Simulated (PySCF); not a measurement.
Saddle point of C$_{3}$H$_{8}$Si, singlet (CH₆Si ([CH3][SiH3]) + C₂H₂ (C#C) → C₃H₈Si (C=CC[SiH3]); bonds formed: C2–C7, C6–H10; bonds broken: C2–H10), PBE0-D4/def2-TZVP structure:

Si1  (-0.860, 0.446, 0.902)
C2  (-0.086, -1.088, 0.011)
H3  (-1.931, 1.224, 0.206)
H4  (-1.756, -0.443, 1.779)
H5  (-0.082, 1.106, 1.991)
C6  (0.527, 1.181, -0.593)
C7  (1.062, 0.020, -0.955)
H8  (0.288, -1.962, 0.563)
H9  (-0.657, -1.440, -0.845)
H10  (1.202, -0.708, -0.036)
H11  (0.696, 2.058, -1.220)
H12  (1.596, -0.393, -1.804)
(Å)

Energies are electronic, without zero-point energy. Barriers and step energies count from the start structure reached by relaxing down the imaginary mode; all methods use the PBE0-D4 structures, on which another method's saddle can fall below an end. Program: PySCF 2.14 with density fitting (its default auxiliary sets; JK sets also for MP2 and CCSD(T)). Basis: def2-TZVPP, with def2-QZVPP for the basis limit. Cores are frozen in the correlated methods. B3LYP uses VWN-RPA correlation. Extrapolation: Hartree–Fock as exp(−7.88 √X), correlation as X^−2.97.

```tsv
method	barrier (kJ/mol)	step energy (kJ/mol)
SPW92	234.2	-191.9
PBE-D4	?	-158.5
r2SCAN-D4	290.3	-155.6
PBE0-D4	?	-166.8
B3LYP-D4	318.9	-144.5
BHLYP-D4	332.1	-152.6
wB97M-V	?	-146.1
HF	385.0	-128.2
MP2	336.1	-135.6
CCSD	340.5	-138.6
CCSD(T)	328.5	-138.9
```

(1) Fill in the withheld barriers. (An estimate is asked for; the value comes from the calculation.)

T1 diagnostic: at most 0.017.

Results:

(1) By the calculation: PBE0-D4 285.3; wB97M-V 311.6; PBE-D4 272.9 kJ/mol. Each is the energy of the saddle less that of the start structure, by the same method.

For comparison, the barrier by CCSD(T) at an estimated basis limit (MP2 extrapolated from triple and quadruple zeta, plus CCSD(T) − MP2 in triple zeta) is 328.0 kJ/mol.

Labels in which every atom is bracketed show which atoms are joined, not bond orders.

For scale, one of the runs: CCSD(T)/def2-TZVPP, 247 basis functions, launched by `OMP_NUM_THREADS=4 python run.py`. The run took 17 min on 4 CPU threads of an Arm Neoverse V2 (shared host), with 4.7 GiB of host memory at its peak.
